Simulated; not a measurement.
Computed with an electronic-structure code on PBE0-D4/def2-TZVP structures; ΔE is electronic, products minus reactants. CCSD(T)/CBS is the MP2 limit (def2-TZVPP, def2-QZVPP) plus CCSD(T) − MP2 in def2-TZVPP, frozen cores. DFT in def2-TZVPP. B3LYP here is the variant with VWN-RPA as its local correlation; programs differ in this. HSE06 is defined as in plane-wave codes. def2 core potentials past Kr. For W outer-core shells are correlated without core-valence functions, which leaves a few kJ/mol of doubt a bond. Each species was taken in one conformer, which may not be the lowest.

Reaction (substitution at a C–O bond): `C[O][W](=[O])(=[O])[Cl]` + `CNc1ccccc1` → `CN(C)c1ccccc1` + `[O]=[W](=[O])([OH])[Cl]`

| level | ΔE (kJ/mol) | difference from CCSD(T)/CBS |
| --- | --- | --- |
| LDA (SPW92) | -21.4 | -7.3 |
| revPBE-D4 | -15.9 | -1.8 |
| r2SCAN-D4 | -10.8 | 3.3 |
| PBE0-D4 | -12.9 | 1.2 |
| B3LYP-D4 | -6.8 | 7.3 |
| HSE06-D4 | -12.4 | 1.7 |
| BHLYP-D4 | -5.0 | 9.1 |
| ωB97M-V | -13.5 | 0.6 |
| r2SCAN | -9.5 | 4.6 |
| r2SCAN0 | -10.6 | 3.5 |
| CAM-B3LYP | -4.3 | 9.8 |
| RPA@PBE/def2-TZVPP | -10.9 | 3.2 |
| CCSD(T)/def2-SVP | -5.4 | 8.7 |
| HF/def2-TZVPP | 7.9 | 22.0 |
| MP2/def2-QZVPP | -18.0 | -3.9 |
| MP2/CBS(def2) | -18.8 | -4.7 |
| CCSD(T)/CBS | -14.1 | 0 |

Largest T1 diagnostic among the species: 0.022, so the coupled-cluster value is less sure than usual.

In def2-TZVPP, CCSD(T) changes the Hartree–Fock value by −20.4 kJ/mol (the triples alone add −2.1 kJ/mol) and MP2 changes it by −25.1 kJ/mol. The D4 term adds −6.0 kJ/mol with B3LYP and −3.4 kJ/mol with PBE0; it sums over pairs of atoms, weighted by their polarisabilities, and B3LYP, whose exchange is more repulsive, gets the larger term.

CCSD(T)/CBS has its own doubt, a few kJ/mol and more with outer-core shells, so smaller differences from it don't rank the levels.

Wall-clock times of runs on species here (6 to 20 atoms): revPBE-D4/def2-TZVPP single point (4 runs), 1.6 to 4.7 s each on 2 to 4 threads, plus one NVIDIA H100 GPU for 2 of the runs; PBE0-D4/def2-TZVP vibrational analysis (2 runs), 59 s to 2.9 min each on 4 threads. They ran on AMD EPYC 7R13 or Arm Neoverse V2. The hosts and some GPUs were shared with other jobs. The program was a development build.
